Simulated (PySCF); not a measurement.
Isomers or forms in the set C2B10H12. All species are isolated molecules in the gas phase. Each species was relaxed from one start; no search for lower structures was made at this level.

The numbers are results of PBE0-D3(BJ)/def2-SVP // B3LYP-D3(BJ)/def2-SVP (PySCF 2.14.0), not measurements. Delta-SCF ions had no search for a lower state. Excitations are Tamm–Dancoff values on a coarser integration grid. The basis has no diffuse functions, so Rydberg states are missing or too high.

```tsv
species	vertical ionisation energy (Delta-SCF) (eV)	S1 oscillator strength	S1 excitation (TDA) (eV)	dipole moment (D)	HOMO–LUMO gap (eV)
ortho-carborane	10.67	0.000	7.28	4.36	8.65
meta-carborane	10.75	0.003	7.65	2.74	8.89
para-carborane	10.81	0.000	7.70	0.00	8.99
```
